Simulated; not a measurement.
One start relaxed at several levels (unnamed code in def2-TZVP; correlated levels with the program's default frozen cores; r2SCANh unrestricted, CAM-B3LYP unrestricted, MP2 restricted, CCSD(T) restricted): [ScF2]+, multiplicity 1.

```xyz
3

Sc     0.3857     0.2116     0.1367
F     -0.4098     1.1146    -1.1212
F      0.0241    -1.3262     0.9845
```
Charge +1, spin multiplicity 1.

MP2 started from a stationary point reached with r2SCANh/def2-TZVP; CCSD(T) started from a stationary point reached with r2SCANh/def2-TZVP. Bonds are judged by distance (1.2 times the sum of covalent radii, 1.32 for bridging hydrogen, 1.5 where pieces are held stiffly; atoms across a flat four-ring of two O, N, S or halogen bridges, and doubly bridged s-block atoms, are not joined).

```csv
level,first stationary point,lowering from it (kcal/mol),final structure,point group,F–Sc bonds (Å),lowest mode (cm⁻¹),"rough cost (core-s, shared machine)"
r2SCANh,minimum,0.0,"same bonds, bent, 113°",C2v,1.758,181,100
CAM-B3LYP,minimum,0.0,"same bonds, bent, 115°",C2v,1.760,175,60
MP2,minimum,0.0,"same bonds, bent, 117°",C2v,1.772,166,50 (from a pre-relaxed start)
CCSD(T),minimum,0.0,"same bonds, bent, 118°",C2v,1.776,164,1000 (from a pre-relaxed start)
```

r2SCANh, CAM-B3LYP: No other multiplicity that converged ends lower.
r2SCANh, CAM-B3LYP: At the end point <S²> = 0.00.
MP2, CCSD(T): Frozen core orbitals: 7, fewer than the noble-gas cores hold.
